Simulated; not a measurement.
BH3 adduct: PBE-D4/def2-TZVP single points on relaxed structures, gas phase. Binding counts from free atoms in the multiplicity of their measured ground term, without zero-point energy. A dash marks a value that wasn't run or was left out as unsound. The structures are stationary points that may keep the symmetry of their start. Remarks come from the PBE and PBE0 runs and from stability tests at other levels; not every state was tested. HOMO above LUMO (over both spins in singlets and doublets, within one spin in higher multiplets; at PBE or PBE0), or a gap under 0.15 eV within one spin, warns that the state may not be the lowest or that an electron is smeared out.

(1) Estimate the order by gap (eV), lowest first.
A. B(NHMe2)H3 (C2H10BN) (singlet)
B. B(phosphinine)H3 (C5H8BP) (singlet)
C. B(THF)H3 (C4H11BO) (singlet)

(1) B (3.76), C (5.85), A (5.93).

In full:

```csv
species,atoms,state,geometry,HOMO (eV),LUMO (eV),gap (eV),vertical IE (eV),vertical triplet (eV),binding per atom (eV),point group (within 0.1 Å),remarks
B(NHMe2)H3 (C2H10BN),14,singlet,PBE0-D4/def2-SVP,-6.33,-0.40,5.93,9.97,–,3.73,Cs,"gap within one spin near zero at PBE or PBE0 (+1 doublet), gap within one spin near zero at PBE or PBE0 (triplet)"
B(phosphinine)H3 (C5H8BP),15,singlet,PBE0-D4/def2-SVP,-6.39,-2.63,3.76,8.94,3.31,4.49,–,–
B(THF)H3 (C4H11BO),17,singlet,PBE-D4/def2-SVP,-6.11,-0.26,5.85,9.37,6.42,4.07,–,–
```

The gap (eV) runs from 3.76 (B(phosphinine)H3) to 5.93 (B(NHMe2)H3). The vertical IE (eV) runs from 8.94 (B(phosphinine)H3) to 9.97 (B(NHMe2)H3).

Run times: 15 of the runs behind this (inputs of 14 to 17 atoms) took 1.4 to 55 s of wall time each (median 9.5 s), on 2 to 4 threads of various AMD EPYC, Arm Neoverse and Intel Xeon processors. Among them: PBE-D4/def2-TZVP single point (9 runs, 14 to 17 atoms), 1.4 to 12 s each on 2 to 4 threads; PBE-D4/def2-SVP relaxation (17 atoms), 55 s on 2 threads. The times give a sense of scale, and aren't a controlled comparison. The hosts were shared with other jobs. The program was a development build.
